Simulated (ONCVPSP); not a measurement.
Pseudopotential generation for neptunium: ONCV, PBEsol, scalar-relativistic.

| Property | Result |
| --- | --- |
| Element | neptunium |
| Generator | ONCVPSP 4.0.1 |
| Type | optimised norm-conserving Vanderbilt (ONCV) |
| Functional | PBEsol |
| Relativity | scalar-relativistic |
| Frozen core | [Xe] 4f14 5d10 |
| Valence charge | 15 |
| Reference configuration | 5f4 6s2 6p6 6d1 7s1.5 7p0.5 |
| Partial waves | 6s+7s: rc 2.70 bohr, ncon 3, nbas 7, qcut 3.7 1/bohr, 2 projectors; 6p+7p: rc 2.75 bohr, ncon 4, nbas 8, qcut 6.3 1/bohr, 2 projectors; 6d: rc 2.20 bohr, ncon 4, nbas 7, qcut 4.4 1/bohr, 2 projectors, debl 3.6 Ha; 5f: rc 1.70 bohr, ncon 4, nbas 9, qcut 11.2 1/bohr, local |
| Local potential | the f channel |
| Core correction | Teter function fitted to the true core (icmod 2), fcfact 0.65 |

All-electron outer shells of the reference configuration (PBEsol, scalar-relativistic, ld1.x):

```csv
shell,level (eV),outermost node (bohr),outermost maximum (bohr)
5p,-218.01,0.40,0.69
5d,-105.35,0.42,0.78
6s,-50.77,0.76,1.32
6p,-24.76,0.87,1.58
5f,-5.03,0.43,1.02
7s,-4.80,1.71,3.38
6d,-2.86,1.05,2.35
7p,-1.48,2.17,4.85
```

**Question.** Does the generator finish with these settings?

**Answer.** Yes, a potential is produced and its reference levels are reproduced.

**Question.** Estimate the cutoffs (Ha) at which the residual kinetic energy of the hardest occupied pseudo-wave falls to 1 and 0.1 mHa per electron.

**Answer.** 44 Ha and 50 Ha.

**Question.** Does the potential have ghost states?

**Answer.** Ghosts flagged at negative energy: s at -128.0 eV, p at -30.5 eV; GHOST(+) flagged for d at 109.0 eV. A true bound ghost makes a file unfit for plane-wave use.

**Question.** Which valence shell sets the plane-wave cutoff?

**Answer.** 5f: 44 Ha for 1 mHa per electron, against 9 Ha for 6p.

**Question.** Tests: 5f4 6s2 6p6 6d1 7s2 7p0; 5f4 6s2 6p6 6d1 7s1 7p0; 5f4 6s2 6p6 6d1 7s0 7p0; 5f3 6s2 6p6 6d1 7s2 7p0. Which has the largest error in its energy relative to the reference configuration, and how large is it?

**Answer.** 5f3 6s2 6p6 6d1 7s2 7p0, with +45 meV (all-electron minus pseudo) on +7.99 eV.

Run time: the ONCVPSP run behind this took 7.2 s (wall time) on one thread (processor not recorded).
